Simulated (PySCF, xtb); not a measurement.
C2H8ClNSi, SMILES Cl[SiH2][C@@H](N)C. One conformer was computed; it need not be the lowest.

Harmonic wavenumbers (cm⁻¹) from GFN2-xTB in xtb at its own minimum, in rising order: 52, 117, 203, 224, 263, 304, 398, 494, 513, 580, 672, 709, 761, 917, 970, 1020, 1033, 1137, 1202, 1298, 1311, 1410, 1493, 1507, 1568, 2250, 2307, 2764, 3002, 3040, 3048, 3373, 3412.

Question: What does PySCF with PBE-D3(BJ)/def2-SVP give at its own minimum? (The exact figures need the calculation; the answer reports its results.)

Answer: 79, 123, 224, 251, 267, 318, 412, 524, 558, 636, 694, 811, 826, 903, 910, 972, 1018, 1110, 1172, 1283, 1297, 1339, 1408, 1427, 1576, 2166, 2187, 2833, 2956, 3035, 3063, 3386, 3472. Paired by order, the mean absolute difference is 40 cm⁻¹ and the zero-point energies are 62.0 and 61.8 kcal/mol.
